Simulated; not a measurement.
Ag(PMe2H)H (C₂H₈AgP), relaxed as a singlet with RKS PBE0-D4/def2-SVP, starting from the GFN2-xTB geometry. Force threshold 0.02 eV/Å.

In the def2 sets Ag takes a core potential; there is no spin–orbit coupling.

Start:

```xyz
12

Ag    1.7832   -1.1528   -1.5887
P     0.2267   -0.4659    0.1488
C     0.5411    1.1280    0.9959
C    -1.5370   -0.2904   -0.3177
H     0.0432   -1.2489    1.2858
H     1.5078    1.0862    1.4967
H    -0.2391    1.3448    1.7253
H     0.5752    1.9257    0.2527
H    -1.6194    0.4268   -1.1352
H    -1.9154   -1.2513   -0.6647
H    -2.1333    0.0534    0.5277
H     2.7669   -1.5557   -2.7266
```

| step | energy (eV) | largest force component (eV/Å) | SCF passes |
| --- | --- | --- | --- |
| 1 | -15481.6616 | 1.272 | 16 |
| 2 | -15481.7502 | 0.346 | 19 |
| 3 | -15481.7576 | 0.053 | 20 |
| 4 | -15481.7579 | 0.027 | 13 |
| 5 | -15481.7580 | 0.004 | 14 |

Force components are those of the run's own axes.

End:

Cartesian coordinates in Å:
```
Ag 1.748 -1.137 -1.548
P 0.195 -0.450 0.178
C 0.557 1.146 1.006
C -1.561 -0.298 -0.329
H 0.073 -1.310 1.302
H 1.552 1.093 1.472
H -0.192 1.394 1.772
H 0.581 1.942 0.248
H -1.632 0.434 -1.147
H -1.911 -1.267 -0.711
H -2.205 0.022 0.503
H 2.794 -1.568 -2.745
```

By distances, no bond broke or formed. The bond that changes most is Ag1–H12, from 1.56 to 1.65 Å (atoms count from 1).

No frequencies were taken in this run, so the end may be a saddle point.

Run time 29 s (4 threads of Intel Xeon on a shared host).
